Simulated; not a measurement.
Species: U91+. Configuration: 1s1 (the NIST ground configuration).

Calculated with a radial shooting solver on a logarithmic mesh with Libxc functionals: Dirac Kohn-Sham, PBE, spin-unpolarised, spherical densities, point nucleus.

Energy parts (eV):
total: -132124.75
kinetic: 178323.56
electron-nucleus: -310603.34
Hartree: 967.62
exchange-correlation: -812.58

Orbitals (lengths in bohr, moments of r in powers of bohr; r(90%) holds 90 % of the orbital's charge):
orbital  occ.  eigenvalue (eV)      <r^2>  r(90%)  <1/r>  small-component weight
1s1/2       1        -131364.3  0.0002560  0.0250  124.1                1.29e-01

The highest occupied level is 1s1/2 at -131364 eV. For comparison, the ionisation energy in NIST's Atomic Spectra Database is 131816.2 eV (theoretical). In exact Kohn-Sham theory the highest level is minus the ionisation energy; the functional's error, spin-orbit coupling or QED terms that a run lacks, the filling of open shells and the uncertainty of a tabulated value can all part the two. The density falls to 0.001 e/bohr^3 at r = 0.10 bohr.

Beside tabulated values, note that spin-unpolarised runs miss the spin-polarisation part of the exchange energy of open shells.

The calculation behind this took 0.02 s (wall time) on one thread (processor not recorded).
